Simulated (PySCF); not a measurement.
Computed properties of Al(H)2(Cl)(HOMe) (CH6AlClO), SMILES OC.[Cl][AlH2] (of its parts, which are bonded in the computed structure), neutral, multiplicity 1

Al(H)2(Cl)(HOMe) (CH6AlClO), SMILES CO.[AlH2][Cl] (of its parts, which are bonded in the computed structure), neutral, multiplicity 1. The structure is a stationary point at r2SCAN-D4/def2-SVP. The structure was generated by enumeration; whether it is a known compound was not checked. Other conformers were not sampled. All values are computed for the isolated molecule unless a solvent is named; none is compared with measurement here.

**Structure.** All 24 harmonic modes at r2SCAN-D4/def2-SVP (PySCF) are real, so it is a minimum.

**Vibrations.** The strongest infrared lines (harmonic, unscaled, degenerate partners summed) lie at 716 cm⁻¹ (409 km/mol, H 89 %, Al 9 %), 793 cm⁻¹ (306 km/mol, H 93 %), 1905 cm⁻¹ (268 km/mol, H 96 %). The softest mode is at 72 cm⁻¹ and the zero-point energy is 43.5 kcal/mol.

**Electronic structure.** ωB97X/def2-TZVP (PySCF) places the frontier levels at -10.01 and 1.66 eV, a gap of 11.67 eV, and gives a dipole moment of 5.99 D and a mean polarisability of 56.4 bohr³. PBE/def2-TZVP (PySCF) at the same geometry gives -6.28 and -1.32 eV, so its gap is 6.71 eV narrower. An orbital gap is neither the optical nor the fundamental gap.

**Excitations.** TDDFT-PBE0/def2-SVPD (PySCF) has S1 at 5.85 eV (212 nm, f = 0.003, weak); the most intense of the 10 singlets computed lies at 8.07 eV (f = 0.08). T1 (TDA) is at 5.64 eV. TDDFT-PBE/def2-SVPD (PySCF) puts S1 at 4.88 eV. No vertical singlet excitation falls in the visible range (under 3.1 eV).

**NMR.** GIAO shifts at PBE0/pcSseg-1 (PySCF) (non-relativistic, atoms alike by connectivity averaged): ¹³C at 56.5 ppm against TMS; ¹H from 2.1 to 4.5 ppm against TMS. Without spin–orbit terms, shifts of atoms bonded to Cl or Br come out too high.
